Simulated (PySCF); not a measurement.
Spectra and structures to be paired. Level of theory: TDDFT CAM-B3LYP/def2-SVPD, vertical, gas phase, core orbitals frozen in the response (PySCF 2.14.0, density-fitted response routines). Geometries: GFN2-xTB; one conformer of each isolated species. Triplets are in the Tamm–Dancoff approximation.

A. `C[C@H](O)C#N`
B. `C#CCN(C=C)C=O`
C. `CSc1cccs1`
D. `CC1=CC=CC=[N+]1[O-]`
E. `C=CC(N)=O`

Lowest singlet levels (six at most, fewer where fewer were computed) with oscillator strengths:

1. 272 nm (f 0.037); 269 nm (f 0.000); 249 nm (f 0.175); 213 nm (f 0.000); 201 nm (f 0.286); 201 nm (f 0.019); T1 2.78 eV
2. 256 nm (f 0.000); 197 nm (f 0.039); 184 nm (f 0.430); 170 nm (f 0.012); 167 nm (f 0.048); 160 nm (f 0.015); T1 3.97 eV
3. 222 nm (f 0.001); 199 nm (f 0.451); 191 nm (f 0.018); 189 nm (f 0.033); 181 nm (f 0.027); 178 nm (f 0.020); T1 4.11 eV
4. 166 nm (f 0.013); 163 nm (f 0.007); 153 nm (f 0.011); 150 nm (f 0.001); 144 nm (f 0.006); 140 nm (f 0.013); T1 6.39 eV
5. 255 nm (f 0.002); 253 nm (f 0.203); 227 nm (f 0.000); 220 nm (f 0.011); 210 nm (f 0.036); 202 nm (f 0.002); T1 3.35 eV

**Question.** Which spectrum belongs to which structure?

**Answer.** 1 = D, 2 = E, 3 = B, 4 = A, 5 = C.
- A: S1 at 7.45 eV, HOMO→LUMO (68%), HOMO→LUMO+1 (14%); Löwdin shares by element: HOMO oxygen 59%, carbon 19% or more, nitrogen 8%; LUMO carbon 28% or more, oxygen 20%, hydrogen 14% or more (atoms not listed hold the other 38%); HOMO -10.54 and LUMO 0.69 eV.
- B: S1 at 5.58 eV, HOMO-1→LUMO (51%), HOMO-3→LUMO (16%), HOMO-2→LUMO (13%); Löwdin shares by element: HOMO carbon 49% or more, nitrogen 24%, oxygen 12% (atoms not listed hold the other 15%); LUMO carbon 56% or more, oxygen 21% (atoms not listed hold the other 23%); HOMO -8.27 and LUMO 0.72 eV.
- C: S1 at 4.86 eV, HOMO→LUMO+1 (66%), HOMO→LUMO+3 (11%); Löwdin shares by element: HOMO carbon 43% or more, sulfur 37% or more (atoms not listed hold the other 20%); LUMO carbon 51% or more, sulfur 21% or more (atoms not listed hold the other 28%); HOMO -7.08 and LUMO 0.59 eV; point group Cs, 1 of its 6 listed states under f = 0.0005.
- D: S1 at 4.57 eV, HOMO→LUMO+1 (67%), HOMO→LUMO (19%), HOMO-2→LUMO (11%); Löwdin shares by element: HOMO oxygen 46%, carbon 21% or more, nitrogen 13% (atoms not listed hold the other 20%); LUMO carbon 31% or more, nitrogen 21%, oxygen 14% (atoms not listed hold the other 34%); HOMO -7.56 and LUMO -0.14 eV; point group Cs, 2 of its 6 listed states under f = 0.0005.
- E: S1 at 4.84 eV, HOMO→LUMO (94%); Löwdin shares by element: HOMO oxygen 71%, carbon 19% or more, nitrogen 6%; LUMO carbon 68%, oxygen 10% (atoms not listed hold the other 21%); HOMO -9.03 and LUMO -0.04 eV; point group Cs, 1 of its 6 listed states under f = 0.0005.
C and E have S1 within 0.03 eV of each other; their strongest listed levels stand at 4.90 eV (f 0.203) and 6.74 eV (f 0.430).

Timing: 5 timed runs behind this (TDDFT CAM-B3LYP/def2-SVPD; inputs of 10 to 15 atoms) took 11 to 78 s of wall time each (median 23 s), on one thread (processor not recorded).
